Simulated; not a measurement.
Reactions of `CC(C)=C[SiH3]`.

Isolated molecules relaxed with PBE0-D4/def2-TZVP; ΔE leaves out vibrations. CCSD(T)/CBS is the MP2 limit (def2-TZVPP, def2-QZVPP) plus CCSD(T) − MP2 in def2-TZVPP, frozen cores. This one scheme is used for every species, atoms too. For atomizations the MP2-based limit and the directly extrapolated one differ by several kJ/mol either way, and by 10 to 25 for some Ge, Se and Sn compounds, so smaller differences from it don't rank the levels. DFT in def2-TZVPP. No spin–orbit coupling; open shells (•) take unrestricted orbitals. Spin–orbit coupling would lower the free atoms: a little for C, Si. Bonds to Ge are less sure, by a few kJ/mol each and by 10 to 20 or more in all where they break to atoms, as the def2 sets lack core-valence functions. Scalar relativity is left out up to krypton. Each species was taken in one conformer, which may not be the lowest.

| reaction | r2SCAN-D4 (eV) | ωB97M-V (eV) | ωB97X-V (eV) |
| --- | --- | --- | --- |
| `CC(C)=C[SiH3]` + `C[SiH](N)S` → `C[SiH](S)N[SiH3]` + `C=C(C)C` | -0.58 | -0.61 | -0.61 |
| `CC(C)=C[SiH3]` + H₂O → `CC(C)=CO` + SiH₄ | 0.62 | 0.65 | 0.59 |
| `CC(C)=C[SiH3]` → `C[SiH2]C1CC1` | -0.07 | -0.09 | -0.14 |
| `CC(C)=C[SiH3]` → `C=CCC[SiH3]` | 0.29 | 0.24 | 0.24 |
| `CC(C)=C[SiH3]` → 4 C• + 10 H• + Si• | 59.46 | 59.46 | 59.44 |
| `CC(C)=C[SiH3]` + `COBO` → `COB[SiH3]` + `CC(C)=CO` | 2.27 | 2.33 | 2.23 |
| `CC(C)=C[SiH3]` + HCl → `CC(C)=CCl` + SiH₄ | 0.49 | 0.51 | 0.48 |
| `CC(C)=C[SiH3]` + `[SiH3][SiH2][GeH3]` → `[SiH3][SiH2][SiH2][GeH3]` + `C=C(C)C` | -0.15 | -0.08 | -0.12 |
| `CC(C)=C[SiH3]` + HCl → `C/C(Cl)=C\[SiH3]` + CH₄ | 0.03 | 0.09 | 0.09 |
| `CC(C)=C[SiH3]` + `FB(F)N[SiH3]` → `FB(F)N([SiH3])[SiH3]` + `C=C(C)C` | -0.44 | -0.47 | -0.47 |

(1) Give the CCSD(T)/CBS values in the same order. (Best estimate.)

Largest T1 diagnostic: 0.014, for `COB[SiH3]`.

## Answers

(1) The program gave: -0.62, 0.74, -0.01, 0.23, 59.31, 2.32, 0.54, -0.12, 0.11, -0.49 eV.

Wall times of runs on species here (2 to 15 atoms): PBE0-D4/def2-TZVPP single point (19 runs), 0.2 to 4.1 s each on 2 to 8 threads, plus one NVIDIA H100 GPU for one of the runs; CCSD(T)/def2-TZVPP single point (19 runs), 0.25 s to 14 min each on 2 to 8 threads, plus one NVIDIA H100 GPU for one of the runs. They ran on various AMD EPYC, Arm Neoverse and Intel Xeon processors (where recorded). Some hosts and some GPUs were shared with other jobs. The program was a development build.
